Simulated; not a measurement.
A set of 12 reactions (ligand exchange), with CCSD(T)/CBS values in kJ/mol:

| reaction | ΔE |
| --- | --- |
| `F[SiH2]C1CO1` + `O[SiH2][SiH3]` → `F[SiH2]O[SiH2][SiH3]` + `C1CO1` | -136.3 |
| `[SiH3][CH2][SbH2]` + `CNC` → `CN(C)[SiH3]` + `[CH3][SbH2]` | -37.1 |
| `C[N](C)[Ge]([F])([F])[F]` + CH₃OH → `C[O][Ge]([F])([F])[F]` + `CNC` | -7.0 |
| `S[SiH2][GeH3]` + `[NH2][AlH2]` → `[AlH2][NH][SiH2][GeH3]` + H₂S | 5.8 |
| `[SiH3]BN[SiH3]` + `C[SeH]` → `C[Se]B[SiH3]` + `N[SiH3]` | 23.9 |
| `CBBO` + `[SiH3]N[SiH3]` → `CBN([SiH3])[SiH3]` + `BO` | -150.8 |
| `CN[SiH]([SiH3])Cl` + H₂S → `CN[SiH](S)Cl` + SiH₄ | -70.0 |
| `BN(C)[SiH2]Cl` + `O[SiH2]F` → `BO[SiH2]F` + `CN[SiH2]Cl` | 7.0 |
| `[OH][GeH]([SiH3])[SH]` + H–F → `[OH][GeH]([F])[SiH3]` + H₂S | -9.8 |
| `FCOB[SiH3]` + CH₃SH → `CSB[SiH3]` + `OCF` | 9.9 |
| `F[Si](F)(Cl)[NH][GeH2][Cl]` + HI → `F[Si](F)(Cl)I` + `[NH2][GeH2][Cl]` | 7.0 |
| `C[N](C)[Ge]([F])([F])[F]` + H₂Se → `[F][Ge]([F])([F])[SeH]` + `CNC` | -26.1 |

Program: an electronic-structure code. Geometries: PBE0-D4/def2-TZVP. ΔE: electronic, gas phase. CCSD(T)/CBS is the MP2 limit (def2-TZVPP, def2-QZVPP) plus CCSD(T) − MP2 in def2-TZVPP, frozen cores. This one scheme is used for every species. Functionals use def2-TZVPP. B3LYP here is the variant with VWN-RPA as its local correlation; programs differ in this. def2 core potentials past Kr. For Ge, I, Sb, Se outer-core shells are correlated without core-valence functions, which leaves a few kJ/mol of doubt a bond. Scalar relativity is left out up to krypton. Each species was taken in one conformer, which may not be the lowest.

(1) Give the mean, mean absolute and largest difference (level minus CCSD(T)/CBS, kJ/mol) for: PBE0-D4, B3LYP-D4, ωB97X-V, ωB97M-V, r2SCAN, PBE0, B3LYP, HF/def2-TZVPP, MP2/def2-TZVPP, CCSD/def2-TZVPP, HF/def2-QZVPP, SCS-MP2/def2-QZVPP, MP2/CBS(def2), CCSD/CBS(def2). (Best estimate.)

The largest T1 diagnostic in the set is 0.015, for `CSB[SiH3]` (customary mark 0.02).

CCSD(T)/CBS is a level of theory with its own doubt, and the functionals carry their triple-zeta basis error, so these figures describe this set and don't rank the functionals.

Answers

(1) Computed: 
```csv
level,mean,mean absolute,largest
PBE0-D4,0.9,4.9,-10.9
B3LYP-D4,-0.8,4.1,9.2
ωB97X-V,0.1,4.4,-13.1
ωB97M-V,-0.4,3.6,9.5
r2SCAN,-2.1,4.9,-10.9
PBE0,-0.1,6.5,-14.4
B3LYP,-2.4,7.3,-17.2
HF/def2-TZVPP,-4.4,13.5,-26.1
MP2/def2-TZVPP,-1.8,3.2,-9.4
CCSD/def2-TZVPP,0.3,4.6,11.0
HF/def2-QZVPP,-4.9,14.3,-28.5
SCS-MP2/def2-QZVPP,-2.3,3.4,-7.3
MP2/CBS(def2),-2.2,4.4,-10.1
CCSD/CBS(def2),-0.1,2.1,4.0
```

Wall times of runs on species here (2 to 15 atoms): PBE0-D4/def2-TZVPP single point (43 runs), 0.15 to 24 s each on 2 to 4 threads, plus one NVIDIA H100 GPU for 3 of the runs; wB97X-V/def2-TZVPP single point (43 runs), 0.4 to 27 s each on 2 to 4 threads, plus one NVIDIA H100 GPU for 3 of the runs; MP2/def2-QZVPP single point (31 runs), 4.3 s to 1.8 min each on 2 to 4 threads, plus one NVIDIA H100 GPU for 4 of the runs; PBE0-D4/def2-TZVP vibrational analysis (36 runs), 1.2 s to 6.6 min each on 2 to 4 threads, plus one NVIDIA H100 GPU for 2 of the runs. They ran on various AMD EPYC, Arm Neoverse and Intel Xeon processors (where recorded). Some hosts and some GPUs were shared, so the times are rough. The program was a development build.
